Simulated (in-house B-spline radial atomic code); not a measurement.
# No3+: [Ne] 3s2 (3p1/2)1 (3p3/2)4 3d10 4s2 4p6 4d10 4f14 5s2 5p6 5d10 5f14 6s2 6p6 (with a hole in an inner shell)

Level of theory: Dirac-Kohn-Sham B3LYP, spherical fractional occupations, Fermi nucleus of rms radius 5.89892 fm; calculated with a radial B-spline atomic code at the basis-set limit.

Effective charges: Z_r = [3n² - l(l+1)]/(2<r>) from the radius, Z_e = n√(-2ε) from the energy, and Slater's rules. Values are occupation-weighted means over j. An effective charge above Z reflects the relativistic contraction of the inner shells.

| shell | electrons | ε (eV) | <r> (bohr) | Z_r | Z_e | Slater |
| --- | --- | --- | --- | --- | --- | --- |
| 1s | 2 | -149890 | 0.01162 | 129.08 | 104.96 | 101.70 |
| 2s | 2 | -29334 | 0.04781 | 125.50 | 92.87 | 97.85 |
| 2p | 6 | -24110 | 0.0458 | 109.16 | 84.19 | 97.85 |
| 3s | 2 | -7729.9 | 0.125 | 108.02 | 71.51 | 91.10 |
| 3p | 5 | -6071.9 | 0.133 | 93.95 | 63.38 | 91.10 |
| 3d | 10 | -4938.8 | 0.121 | 86.77 | 57.16 | 81.85 |
| 4s | 2 | -2125.4 | 0.2684 | 89.43 | 49.99 | 75.10 |
| 4p | 6 | -1641.6 | 0.2905 | 79.17 | 43.94 | 75.10 |
| 4d | 10 | -1141.9 | 0.3024 | 69.44 | 36.65 | 63.85 |
| 4f | 14 | -688.87 | 0.2899 | 62.10 | 28.46 | 52.45 |
| 5s | 2 | -519.2 | 0.5418 | 69.21 | 30.89 | 45.35 |
| 5p | 6 | -359.12 | 0.6098 | 59.86 | 25.69 | 45.35 |
| 5d | 10 | -187.15 | 0.7066 | 48.83 | 18.54 | 31.85 |
| 6s | 2 | -96.845 | 1.191 | 45.33 | 16.01 | 13.35 |
| 6p | 6 | -58.45 | 1.484 | 35.70 | 12.44 | 13.35 |
| 5f | 14 | -39.956 | 0.9781 | 32.21 | 8.57 | 20.45 |

The least bound orbital is 5f7/2 at -38.8 eV, while the most diffuse is 6p3/2 (<r> = 1.571 bohr against 0.9913 bohr): energy order and size order differ. The part-filled 3p shell lies below the filled 5f shell in orbital energy.

For the 1s electron the small component carries 16.3 % of the norm, the zero-frequency Breit interaction raises the level by 730.5 eV, self-energy by 541.7 eV, and vacuum polarisation lowers it by 159.5 eV.

Caution: exact exchange at fractional occupations of open shells leaves self-interaction of up to several eV.

Time and hardware: the calculation behind this needed 1.6 s on one thread (processor not recorded).
